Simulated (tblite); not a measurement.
Input of a run (GFN2-xTB geometry optimisation, gas phase (tblite 0.8.0)), started from a force field or distance geometry:
```
{"job": {"kind": "relax", "xc": "GFN2-xTB", "basis": "xTB"}, "charge": 0, "multiplicity": 1}
C     -1.587000    -1.176400    -0.556500
C     -1.222300     0.200000    -0.141300
C     -2.148600     1.279100    -0.370900
O     -3.241400     0.984300    -0.943700
C     -0.040800     0.361900     0.456200
C      0.388700     1.683800     0.887200
O      1.525000     1.758800     1.427000
C      0.900100    -0.790400     0.679600
Si     2.469000    -0.412600    -0.246900
Cl     2.674300    -1.850500    -1.741500
H     -1.538100    -1.931400     0.265500
H     -2.694100    -1.131800    -0.809900
H     -1.053700    -1.567300    -1.400200
H     -1.969000     2.311200    -0.104700
H     -0.171800     2.589700     0.791300
H      1.074400    -0.961700     1.760700
H      0.497500    -1.741100     0.263900
H      2.474000     0.906900    -0.855500
H      3.654000    -0.503300     0.632500
```

Output (eV, eV/Å):
```
step      E/eV     max force
  0    -865.50780    4.754
  1    -865.76826    4.882
  2    -866.00041    1.005
  3    -866.05011    0.711
  4    -866.14130    0.436
  5    -866.15648    0.363
  6    -866.17158    0.256
  7    -866.17799    0.334
  8    -866.18632    0.250
  9    -866.19520    0.245
 10    -866.20380    0.223
 11    -866.21281    0.218
 12    -866.22034    0.172
 13    -866.22621    0.224
 14    -866.23130    0.211
 15    -866.23633    0.146
 16    -866.24187    0.167
 17    -866.24730    0.166
 18    -866.25165    0.136
 19    -866.25496    0.121
 20    -866.25771    0.105
 21    -866.26014    0.122
 22    -866.26272    0.145
 23    -866.26578    0.131
 24    -866.26908    0.146
 25    -866.27204    0.125
 26    -866.27431    0.104
 27    -866.27612    0.099
 28    -866.27799    0.104
 29    -866.27997    0.109
 30    -866.28187    0.103
 31    -866.28367    0.123
 32    -866.28509    0.253
 33    -866.28739    0.130
 34    -866.28987    0.095
 35    -866.29253    0.100
 36    -866.29433    0.094
 37    -866.29655    0.120
 38    -866.29894    0.141
 39    -866.30185    0.121
 40    -866.30464    0.148
 41    -866.30743    0.134
 42    -866.31016    0.132
 43    -866.31298    0.136
 44    -866.31606    0.149
 45    -866.31944    0.175
 46    -866.32257    0.136
 47    -866.32452    0.165
 48    -866.32681    0.131
 49    -866.32837    0.127
 50    -866.32993    0.100
 51    -866.33099    0.071
 52    -866.33258    0.090
 53    -866.33403    0.113
 54    -866.33563    0.117
 55    -866.33718    0.098
 56    -866.33871    0.080
 57    -866.33996    0.078
 58    -866.34076    0.076
 59    -866.34128    0.050
 60    -866.34169    0.046
 61    -866.34214    0.041
 62    -866.34244    0.038
 63    -866.34267    0.031
 64    -866.34283    0.033
 65    -866.34300    0.029
 66    -866.34319    0.036
 67    -866.34336    0.035
 68    -866.34350    0.024
 69    -866.34364    0.029
 70    -866.34377    0.032
 71    -866.34391    0.040
 72    -866.34405    0.033
 73    -866.34420    0.029
 74    -866.34436    0.030
 75    -866.34452    0.040
 76    -866.34466    0.046
 77    -866.34480    0.038
 78    -866.34495    0.027
 79    -866.34516    0.042
 80    -866.34543    0.055
 81    -866.34575    0.052
 82    -866.34608    0.038
 83    -866.34640    0.039
 84    -866.34671    0.044
 85    -866.34701    0.045
 86    -866.34729    0.037
 87    -866.34754    0.029
 88    -866.34773    0.027
 89    -866.34788    0.037
 90    -866.34805    0.033
 91    -866.34823    0.035
 92    -866.34841    0.026
 93    -866.34856    0.025
 94    -866.34866    0.021
 95    -866.34875    0.021
 96    -866.34884    0.022
 97    -866.34892    0.024
 98    -866.34898    0.021
 99    -866.34904    0.019
100    -866.34913    0.020
101    -866.34925    0.034
102    -866.34941    0.042
103    -866.34958    0.032
104    -866.34972    0.029
105    -866.34983    0.029
106    -866.34997    0.032
107    -866.35017    0.048
108    -866.35045    0.049
109    -866.35075    0.057
110    -866.35098    0.033
111    -866.35112    0.034
112    -866.35121    0.025
113    -866.35129    0.022
114    -866.35142    0.025
115    -866.35153    0.036
116    -866.35164    0.024
117    -866.35173    0.024
118    -866.35181    0.026
119    -866.35191    0.024
120    -866.35201    0.022
121    -866.35210    0.025
122    -866.35219    0.037
123    -866.35230    0.029
124    -866.35243    0.028
125    -866.35252    0.022
126    -866.35258    0.018
127    -866.35261    0.013
128    -866.35263    0.016
129    -866.35266    0.011
130    -866.35270    0.012
131    -866.35272    0.013
132    -866.35274    0.010
133    -866.35276    0.010
```

Task: Summarise the run.

Result: The energy falls by 19.5 kcal/mol over 133 L-BFGS steps, the largest force on an atom goes from 4.75 to 0.010 eV/Å, and the atoms move by 0.395 Å rms after alignment. The bond that changes most is C8–Si9 (sp3 carbon bound to silicon to chlorine-bound silicon), which lengthens by 0.071 Å. Bonds longer at the end by more than 0.005 Å: 7 of 18; shorter: 9. Among the angles that change most is H18–Si9–H19, from 107.6° to 118.6°. Among the dihedrals that turn most is C5–C8–Si9–H18, from 5° to -37°. The energy never rose by more than 1e-5 eV on the way. The first step brought 31 % of the lowering.

Task: What are the final bond lengths?

Result: C1–C2 1.496 Å, C2–C3 1.469 Å, C3=O4 1.206 Å, C2=C5 1.361 Å, C5–C6 1.458 Å, C6=O7 1.213 Å, C5–C8 1.481 Å, C8–Si9 1.932 Å, Si9–Cl10 2.050 Å, C1–H11 1.089 Å, C1–H12 1.088 Å, C1–H13 1.090 Å, C3–H14 1.104 Å, C6–H15 1.098 Å, C8–H16 1.092 Å, C8–H17 1.086 Å, Si9–H18 1.457 Å, Si9–H19 1.453 Å. Numbering counts from 1 in the input's order; the species is `C/C(C=O)=C(/C=O)C[SiH2]Cl`.

Time: 5.0 s wall. Hardware: one thread of an Intel Xeon at 2.50 GHz (shared host).

Its GFN2-xTB frequencies are all real (lowest 24 cm⁻¹). The numbers are those of one conformer.

These are computed values.
